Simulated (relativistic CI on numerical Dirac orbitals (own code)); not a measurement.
# Og5+: sensitivity of the levels to the model

Base calculation: Dirac-Coulomb-Breit CI, KLI orbitals optimised for each configuration, QED by a radiative potential, valence Slater integrals scaled by 0.85, P86 correlation energy added to each configuration.

Configurations in the expansion (outside the closed core [Rn] 5f14): 6d¹⁰7s²7p, 6d¹⁰7s²7d, 6d¹⁰7s7p², 6d¹⁰7s²6f, 6d¹⁰7s²8s, 6d¹⁰7s²7f, 6d¹⁰7p³, 6d¹⁰7s²8p, 6d¹⁰7s7p7d, 6d⁹7s²7p6f, 6d¹⁰7s²9s, 6d¹⁰7s²8d, 6d⁹7s²7p², 6d¹⁰7s7p7f, 6d¹⁰7s²9p, 6d¹⁰7s²5g, 6d¹⁰7s²10s, 6d¹⁰7s²8f, 6d¹⁰7s²9d, 6d¹⁰7s7p6f, 6d¹⁰7s7p8s, 6d¹⁰7s6f², 6d¹⁰7s6f7d, 6d¹⁰7s7p8p, 6d¹⁰7s7d², 6d¹⁰7p²6f, 6d⁹7s²7p8s, 6d¹⁰7p6f², 6d¹⁰6f²7d, 6d¹⁰6f³, 6d¹⁰6f²8s, 6d¹⁰6f²7f, 6d¹⁰6f²8p, 6d¹⁰7p7d², 6d¹⁰7d³, 6d¹⁰6f7d², 6d¹⁰7d²8s, 6d¹⁰7d²7f, 6d¹⁰7d²8p, 6d¹⁰7p7f², 6d¹⁰7d7f², 6d¹⁰6f7f², 6d¹⁰7f²8s, 6d¹⁰7f³, 6d¹⁰7f²8p, 6d¹⁰7p5g², 6d¹⁰5g²7d, 6d¹⁰5g²6f, 6d¹⁰5g²8s, 6d¹⁰5g²7f, 6d¹⁰5g²8p. Double excitations out of closed p, d and f shells are left out; levels of such configurations are missing from the list, as are those of other unlisted configurations, and high levels can miss mixing partners. These lack a partner that the ground configuration has and come out too high: 6d⁹7s²7p6f, 6d⁹7s²7p², 6d⁹7s²7p8s, 6d¹⁰7s²9s, 6d¹⁰7s²8d.

Variants: (1) self-excluded LDA correlation estimate; (2) Slater integrals left unscaled; (3) Breit term removed; (4) non-relativistic limit. Shifts of the energy above 6d¹⁰7s²7p ²P°1/2, in cm⁻¹, for the lowest level and the first level of each name with at least 55 % of one term (blank where a level changes its place among those of its configuration and J or its character, or is not in the variant):

```csv
Level,Base,Δ(1),Δ(2),Δ(3),Δ(4)
6d¹⁰7s²7p ²P°1/2,0,0,0,0,0
6d¹⁰7s7p² ⁴P1/2,115997,-376,-2453,-840,-58709
6d¹⁰7s²7p ²P°3/2,116519,-2,-759,+1483,-116519
6d¹⁰7s7p² ⁴P3/2,214444,-369,-3657,+582,-157155
6d¹⁰7s²6f ²F°5/2,238925,-68,-633,+1917,-150310
6d¹⁰7s²6f ²F°7/2,240143,-69,-614,+2046,-151528
6d¹⁰7s²8s ²S1/2,242704,+1262,+130,+1238,-67028
6d¹⁰7s²7d ²D5/2,256876,+446,-471,+1592,-127893
6d¹⁰7s²8p ²P°1/2,280942,+3451,-91,+1214,-73433
6d⁹7s²7p² ²G9/2,298776,-176,-1445,-493,
6d⁹7s²7p² ²F7/2,305332,-171,-203,-514,
6d¹⁰7s²8p ²P°3/2,316562,+3442,+187,+1535,-109053
6d¹⁰7s7p6f ⁴G5/2,333946,-447,-3334,+1111,
6d⁹7s²7p² ⁴D1/2,342748,-168,-2800,+492,
6d¹⁰7s7p8s ⁴P°1/2,343339,+665,-2092,+496,-104723
6d¹⁰7s7p7d ⁴F°3/2,344606,-122,-2759,+557,-165073
6d¹⁰7s7p6f ²G7/2,357820,-438,+361,+1185,
6d¹⁰7s7p8s ²P°1/2,359172,+645,+139,+478,
6d¹⁰7s²9s ²S1/2,361751,+1448,+477,+1310,
6d¹⁰7s7p7d ⁴D°1/2,363420,-29,+144,+678,-173028
6d¹⁰7s²7f ²F°7/2,365379,+2321,-135,+1480,
6d¹⁰7s²7f ²F°5/2,366179,+3090,+323,+1580,
```

At this charge configurations can still be misplaced by up to about 7 % of their energy. Levels and lines within the n = 5 or 6 shells can be off by up to 10 % or somewhat more, and those that change n by about 2 %, since core polarisation is missing.

Ionisation energy from the two ground configurations alone: base 68.07 eV; self-excluded LDA correlation estimate 68.4 eV; Breit term removed 68.29 eV.

LS names give the leading component of a level, which can be under half, so a name can repeat, a term be missing and a line seem to break the LS rules.

Timing: 5 timed runs behind this took 7.7 to 10 s of wall time each (median 10 s), on one thread of Arm Neoverse V1. The hosts were shared, so the times are rough.
